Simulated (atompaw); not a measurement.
# Building the PAW (atompaw) potential for W (PBE, scalar-relativistic).

atompaw 4.2.0.5 input, output lines left out:

```
W 74
GGA-PBE scalarrelativistic loggrid 2001 logderivrange -2 5 176
6 6 5 4 0 0
6 1 0
5 2 4
0 0 0
c
c
c
c
c
v
c
c
c
c
v
c
c
v
c
2
2.95 2.40 2.20 1.90
y
1.75
n
y
3.7
n
y
3.1
n
custom polynom2 7 10 vanderbiltortho besselshape
3 1 troulliermartins
2.95
2.95
2.95
2.95
0.55
2.95
```

Does the generator finish with these settings?

No. atompaw 4.2.0.5 stopped with "atompaw: The overlap operator has at least one negative eigenvalue!": the overlap operator built from these waves and projectors is not positive definite. The 5d radius of 0.55 bohr lies inside the outermost node of the all-electron wave at 0.63 bohr.

Timing: the atompaw run behind this lasted 21 s of wall time on one thread (processor not recorded).
